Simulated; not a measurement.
One composition, many first guesses: GeH3(iBu), drawn as CC(C)[CH2][GeH3]. Multiplicity 1 throughout.

Atoms are numbered as in this geometry, which each start damages in one way:

```xyz
17

Ge     1.8662     0.9115    -0.0135
C      0.5501    -0.1130     1.0451
C     -0.7839    -0.4286     0.3709
C     -0.6126    -1.5099    -0.6910
C     -1.3936     0.8275    -0.2410
H      3.1812     0.9105     0.7048
H      2.1277     0.3645    -1.3808
H      1.4788     2.3471    -0.1867
H      0.3670     0.4593     1.9598
H      1.0242    -1.0469     1.3598
H     -1.4722    -0.8094     1.1359
H      0.1143    -1.1930    -1.4355
H     -1.5552    -1.7069    -1.1964
H     -0.2662    -2.4360    -0.2433
H     -0.7954     1.1521    -1.0949
H     -1.4206     1.6356     0.4902
H     -2.4099     0.6357    -0.5834
```
Charge 0, spin multiplicity 1.

A. all coordinates scaled by 0.88
B. positions of Ge1 and C2 exchanged
C. bond C2-C3 stretched by 1.4 A
D. bond C3-H11 stretched by 0.5 A

Task: Say which proposals end with the intended bond graph after optimisation with PBE0/def2-TZVP, restricted.

Result: A, C, D. The others end as: B → [CH3][GeH2][CH](C)C.

|  | first stationary point | ΔE (kcal/mol) |
|---|---|---|
| A | minimum | 5.9 |
| B | minimum | 0.0 |
| C | minimum | 5.9 |
| D | minimum | 5.9 |

ΔE is the electronic energy of the final structure above the lowest one found. Bonds are judged by distance (1.2 times the sum of covalent radii, 1.32 for bridging hydrogen, 1.5 where pieces are held stiffly; atoms across a flat four-ring of two O, N, S or halogen bridges, and doubly bridged s-block atoms, are not joined). A few starts can't show that the lowest structure is among them.
B ends as isopropyl(methyl)germane, a saturated closed-shell isomer of the drawn molecule.
